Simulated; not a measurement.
**Nudged elastic band run: CH₃AsFNO**

The input (input.yaml):

```yaml
crystal:
  periodic: [false, false, false]
  atoms:
    - { symbol: "N", position_ang: [-0.276193, 0.706095, 1.224941] }
    - { symbol: C, position_ang: [0.489262, -0.240332, 0.856203] }
    - { symbol: F, position_ang: [1.20644, -1.030259, 1.675831] }
    - { symbol: O, position_ang: [0.689755, -0.592553, -0.402811] }
    - { symbol: As, position_ang: [-0.170727, 0.607778, -1.58911] }
    - { symbol: H, position_ang: [-0.290666, 0.836492, 2.243494] }
    - { symbol: H, position_ang: [0.042965, -0.420344, -2.728406] }
    - { symbol: H, position_ang: [-1.598536, 0.076121, -1.336043] }
basis:
  gaussian: { orbitals: def2-SVP }
hamiltonian:
  xc: pbe
  dispersion: d4
neb:
  order_check: false
  images: 7
  f_tol: 0.05
  max_iterations: 60
  final_atoms:
    - { symbol: "N", position_ang: [0.43408935, 0.91643242, 1.45338105] }
    - { symbol: C, position_ang: [0.40926513, -0.01611787, 0.6220678] }
    - { symbol: F, position_ang: [0.1007453, -1.3157006, 0.82503631] }
    - { symbol: O, position_ang: [0.73658966, 0.17497738, -0.70008694] }
    - { symbol: As, position_ang: [-0.92954574, 0.73110381, -2.06572121] }
    - { symbol: H, position_ang: [0.11660544, 0.61425324, 2.38290356] }
    - { symbol: H, position_ang: [0.88622626, -0.68533433, -1.1539102] }
    - { symbol: H, position_ang: [-1.6616754, -0.47661604, -1.41957137] }
  initial_path:
    images:
      - { positions_ang: [[-0.276193, 0.706095, 1.224941], [0.489262, -0.240332, 0.856203], [1.20644, -1.030259, 1.675831], [0.689755, -0.592553, -0.402811], [-0.170727, 0.607778, -1.58911], [-0.290666, 0.836492, 2.243494], [0.042965, -0.420344, -2.728406], [-1.598536, 0.076121, -1.336043]] }
      - { positions_ang: [[-0.24322724, 0.69529086, 1.23268553], [0.48754991, -0.24807938, 0.82672778], [1.18739025, -1.0508649, 1.64214782], [0.66901357, -0.55840945, -0.46394202], [-0.2192796, 0.61489217, -1.65727975], [-0.2749148, 0.84528247, 2.25240246], [0.11331397, -0.4228, -2.51762151], [-1.62754606, 0.06768623, -1.3710213]] }
      - { positions_ang: [[-0.21026147, 0.68448672, 1.24043005], [0.48583783, -0.25582676, 0.79725255], [1.1683405, -1.0714708, 1.60846464], [0.64827213, -0.52426591, -0.52507303], [-0.26783219, 0.62200634, -1.7254495], [-0.25916361, 0.85407295, 2.26131092], [0.18366293, -0.42525599, -2.30683702], [-1.65655611, 0.05925146, -1.40599961]] }
      - { positions_ang: [[-0.17729571, 0.67368257, 1.24817458], [0.48412574, -0.26357414, 0.76777733], [1.14929074, -1.09207669, 1.57478146], [0.6275307, -0.49012236, -0.58620405], [-0.31638479, 0.6291205, -1.79361925], [-0.24341241, 0.86286342, 2.27021938], [0.2540119, -0.42771199, -2.09605253], [-1.68556617, 0.0508167, -1.44097791]] }
      - { positions_ang: [[-0.14432995, 0.66287843, 1.2559191], [0.48241366, -0.27132153, 0.7383021], [1.13024099, -1.11268259, 1.54109827], [0.60678927, -0.45597882, -0.64733507], [-0.36493739, 0.63623467, -1.861789], [-0.22766122, 0.87165389, 2.27912784], [0.32436086, -0.43016799, -1.88526804], [-1.71457623, 0.04238193, -1.47595622]] }
      - { positions_ang: [[0.00027488, 0.72626693, 1.30528459], [0.46412653, -0.20752061, 0.70924353], [0.87286707, -1.1634371, 1.36208278], [0.63923936, -0.29823977, -0.66052304], [-0.50608947, 0.65995195, -1.91277205], [-0.14159455, 0.80730373, 2.30507177], [0.46482721, -0.49395957, -1.70242858], [-1.70135102, -0.08736756, -1.46186]] }
      - { positions_ang: [[0.1448797, 0.78965542, 1.35465007], [0.4458394, -0.1437197, 0.68018495], [0.61549315, -1.2141916, 1.18306729], [0.67168946, -0.14050072, -0.673711], [-0.64724156, 0.68366924, -1.9637551], [-0.05552789, 0.74295357, 2.3310157], [0.60529356, -0.55775116, -1.51958912], [-1.68812581, -0.21711706, -1.44776379]] }
      - { positions_ang: [[0.28948453, 0.85304392, 1.40401556], [0.42755227, -0.07991879, 0.65112638], [0.35811922, -1.2649461, 1.0040518], [0.70413956, 0.01723833, -0.68689897], [-0.78839365, 0.70738652, -2.01473816], [0.03053877, 0.6786034, 2.35695963], [0.74575991, -0.62154274, -1.33674966], [-1.67490061, -0.34686655, -1.43366758]] }
      - { positions_ang: [[0.43408935, 0.91643242, 1.45338105], [0.40926513, -0.01611787, 0.6220678], [0.1007453, -1.3157006, 0.82503631], [0.73658966, 0.17497738, -0.70008694], [-0.92954574, 0.73110381, -2.06572121], [0.11660544, 0.61425324, 2.38290356], [0.88622626, -0.68533433, -1.1539102], [-1.6616754, -0.47661604, -1.41957137]] }
```

Launched with:

```bash
$ dft run input.yaml --threads 2 --pin off --max-ram 3072MiB --backend cpu --events-out ev --progress --plain --runs-dir out
```

Output, in part (warnings, iteration lines, the closing report on the highest movable image, with atoms numbered from 0):

```
NEB end point (image 0): max|allowed force component| = 8.547e-3 eV/Å (the criterion of neb.relax_end_points is 1.000e-2)
NEB end point (image 8): max|allowed force component| = 1.778e-2 eV/Å (the criterion of neb.relax_end_points is 1.000e-2)
NEB iter   1: max|band force component| = 9.916e0 eV/Å  barrier→ = 4.3620 eV  barrier← = 1.9479 eV  Δτ_max = 0.2000 Å  (274 SCF iters)
NEB iter   2: max|band force component| = 4.290e0 eV/Å  barrier→ = 3.0645 eV  barrier← = 0.6504 eV  Δτ_max = 0.2000 Å  (258 SCF iters)
NEB iter   3: max|band force component| = 2.272e0 eV/Å  barrier→ = 2.7496 eV  barrier← = 0.3355 eV  Δτ_max = 0.2000 Å  (242 SCF iters)
NEB iter   4: max|band force component| = 1.566e0 eV/Å  barrier→ = 2.6474 eV  barrier← = 0.2333 eV  Δτ_max = 0.1469 Å  (243 SCF iters)
NEB iter   5: max|band force component| = 7.447e-1 eV/Å  barrier→ = 2.5861 eV  barrier← = 0.1720 eV  Δτ_max = 0.2000 Å  (235 SCF iters)
NEB iter   6: max|band force component| = 6.853e-1 eV/Å  barrier→ = 2.5180 eV  barrier← = 0.1039 eV  Δτ_max = 0.2000 Å  (251 SCF iters)
NEB iter   7: max|band force component| = 9.462e-1 eV/Å  barrier→ = 2.4868 eV  barrier← = 0.0727 eV  Δτ_max = 0.0999 Å  (242 SCF iters)
NEB iter   8: max|band force component| = 1.116e0 eV/Å  barrier→ = 2.4777 eV  barrier← = 0.0636 eV  Δτ_max = 0.0502 Å  (215 SCF iters)
NEB iter   9: max|band force component| = 8.798e-1 eV/Å  barrier→ = 2.4747 eV  barrier← = 0.0606 eV  Δτ_max = 0.0502 Å  (222 SCF iters)
NEB iter  10: max|band force component| = 4.865e-1 eV/Å  barrier→ = 2.4707 eV  barrier← = 0.0566 eV  CI = image 6  Δτ_max = 0.0500 Å  (223 SCF iters)
NEB iter  11: max|band force component| = 3.356e-1 eV/Å  barrier→ = 2.4854 eV  barrier← = 0.0713 eV  CI = image 6  Δτ_max = 0.0501 Å  (226 SCF iters)
NEB iter  12: max|band force component| = 2.299e-1 eV/Å  barrier→ = 2.4902 eV  barrier← = 0.0761 eV  CI = image 6  Δτ_max = 0.0499 Å  (227 SCF iters)
NEB iter  13: max|band force component| = 3.007e-1 eV/Å  barrier→ = 2.5033 eV  barrier← = 0.0892 eV  CI = image 6  Δτ_max = 0.0250 Å  (223 SCF iters)
NEB iter  14: max|band force component| = 2.545e-1 eV/Å  barrier→ = 2.5091 eV  barrier← = 0.0950 eV  CI = image 6  Δτ_max = 0.0250 Å  (222 SCF iters)
NEB iter  15: max|band force component| = 1.613e-1 eV/Å  barrier→ = 2.5104 eV  barrier← = 0.0963 eV  CI = image 6  Δτ_max = 0.0250 Å  (228 SCF iters)
NEB iter  16: max|band force component| = 1.261e-1 eV/Å  barrier→ = 2.5082 eV  barrier← = 0.0941 eV  CI = image 6  Δτ_max = 0.0250 Å  (226 SCF iters)
NEB iter  17: max|band force component| = 1.599e-1 eV/Å  barrier→ = 2.5049 eV  barrier← = 0.0908 eV  CI = image 6  Δτ_max = 0.0125 Å  (229 SCF iters)
NEB iter  18: max|band force component| = 1.520e-1 eV/Å  barrier→ = 2.5046 eV  barrier← = 0.0905 eV  CI = image 6  Δτ_max = 0.0125 Å  (232 SCF iters)
NEB iter  19: max|band force component| = 1.421e-1 eV/Å  barrier→ = 2.5038 eV  barrier← = 0.0897 eV  CI = image 6  Δτ_max = 0.0125 Å  (232 SCF iters)
NEB iter  20: max|band force component| = 1.320e-1 eV/Å  barrier→ = 2.5029 eV  barrier← = 0.0888 eV  CI = image 6  Δτ_max = 0.0250 Å  (231 SCF iters)
NEB iter  21: max|band force component| = 1.090e-1 eV/Å  barrier→ = 2.5015 eV  barrier← = 0.0874 eV  CI = image 6  Δτ_max = 0.0499 Å  (225 SCF iters)
NEB iter  22: max|band force component| = 8.638e-2 eV/Å  barrier→ = 2.4995 eV  barrier← = 0.0854 eV  CI = image 6  Δτ_max = 0.0499 Å  (221 SCF iters)
NEB iter  23: max|band force component| = 9.094e-2 eV/Å  barrier→ = 2.4977 eV  barrier← = 0.0836 eV  CI = image 6  Δτ_max = 0.0499 Å  (221 SCF iters)
NEB iter  24: max|band force component| = 8.535e-2 eV/Å  barrier→ = 2.4955 eV  barrier← = 0.0814 eV  CI = image 6  Δτ_max = 0.0250 Å  (219 SCF iters)
NEB iter  25: max|band force component| = 9.140e-2 eV/Å  barrier→ = 2.4943 eV  barrier← = 0.0802 eV  CI = image 6  Δτ_max = 0.0125 Å  (225 SCF iters)
NEB iter  26: max|band force component| = 1.049e-1 eV/Å  barrier→ = 2.4937 eV  barrier← = 0.0796 eV  CI = image 6  Δτ_max = 0.0125 Å  (227 SCF iters)
NEB iter  27: max|band force component| = 8.770e-2 eV/Å  barrier→ = 2.4930 eV  barrier← = 0.0789 eV  CI = image 6  Δτ_max = 0.0250 Å  (232 SCF iters)
NEB iter  28: max|band force component| = 1.048e-1 eV/Å  barrier→ = 2.4916 eV  barrier← = 0.0775 eV  CI = image 6  Δτ_max = 0.0499 Å  (224 SCF iters)
NEB iter  29: max|band force component| = 1.204e-1 eV/Å  barrier→ = 2.4892 eV  barrier← = 0.0751 eV  CI = image 6  Δτ_max = 0.0499 Å  (222 SCF iters)
NEB iter  30: max|band force component| = 1.276e-1 eV/Å  barrier→ = 2.4871 eV  barrier← = 0.0730 eV  CI = image 6  Δτ_max = 0.0499 Å  (221 SCF iters)
NEB iter  31: max|band force component| = 1.074e-1 eV/Å  barrier→ = 2.4858 eV  barrier← = 0.0717 eV  CI = image 6  Δτ_max = 0.0498 Å  (223 SCF iters)
NEB iter  32: max|band force component| = 1.048e-1 eV/Å  barrier→ = 2.4852 eV  barrier← = 0.0711 eV  CI = image 6  Δτ_max = 0.0406 Å  (221 SCF iters)
NEB iter  33: max|band force component| = 9.384e-2 eV/Å  barrier→ = 2.4849 eV  barrier← = 0.0708 eV  CI = image 6  Δτ_max = 0.0129 Å  (220 SCF iters)
NEB iter  34: max|band force component| = 7.830e-2 eV/Å  barrier→ = 2.4848 eV  barrier← = 0.0707 eV  CI = image 6  Δτ_max = 0.0101 Å  (223 SCF iters)
NEB iter  35: max|band force component| = 4.627e-2 eV/Å  barrier→ = 2.4848 eV  barrier← = 0.0707 eV  CI = image 6  Δτ_max = 0.0000 Å  (439 SCF iters)
Total energy: -68148.63850495 eV, -2504.4162722507 hartree
Atom 0 at    -0.217295     0.711941     1.221012 Å, force     0.006602    -0.012180     0.008871 eV/Å
Atom 1 at     0.526245    -0.119801     0.643525 Å, force    -0.011758     0.010188    -0.000291 eV/Å
Atom 2 at     1.175348    -1.161391     1.200630 Å, force    -0.000171     0.004019     0.002036 eV/Å
Atom 3 at     0.813902    -0.083066    -0.689282 Å, force     0.006525    -0.009603    -0.011377 eV/Å
Atom 4 at    -0.629180     0.559673    -2.223697 Å, force    -0.000664     0.002057    -0.004315 eV/Å
Atom 5 at    -0.254485     0.545667     2.236008 Å, force    -0.001562     0.002296    -0.000363 eV/Å
Atom 6 at     0.438947    -0.882000    -1.256622 Å, force     0.000382     0.003219     0.003750 eV/Å
Atom 7 at    -1.761181     0.371975    -1.187475 Å, force     0.000645     0.000004     0.001690 eV/Å
Dipole moment:     0.031885    -0.318897     0.321280 e Å
```

It converged. Neighbouring images differ by up to 1.2 eV, so the band resolves the path poorly. A vibrational analysis at the climbing image gives one clearly imaginary mode, 311i cm⁻¹: a first-order saddle point. The orbitals stay closed-shell, which can raise the energy where a bond breaks towards radicals; this wasn't checked here.

Final band (atoms are numbered from 1 in the order of the input):

| image | path coordinate (Å) | energy (eV) | As5–H7 (Å) | O4–H7 (Å) |
| --- | --- | --- | --- | --- |
| 0 | 0.00 | 0.00 | 1.55 | 2.42 |
| 1 | 0.53 | 0.04 | 1.55 | 2.42 |
| 2 | 1.05 | 0.12 | 1.55 | 2.44 |
| 3 | 1.58 | 0.23 | 1.55 | 2.42 |
| 4 | 2.10 | 0.61 | 1.52 | 2.11 |
| 5 | 2.63 | 1.83 | 1.61 | 1.57 |
| 6 | 3.15 | 2.48 | 2.04 | 1.05 |
| 7 | 4.13 | 2.43 | 2.55 | 0.98 |
| 8 | 5.12 | 2.41 | 2.48 | 0.98 |

Run time: 12 min on 2 threads of Arm Neoverse N1, with other jobs on the host.
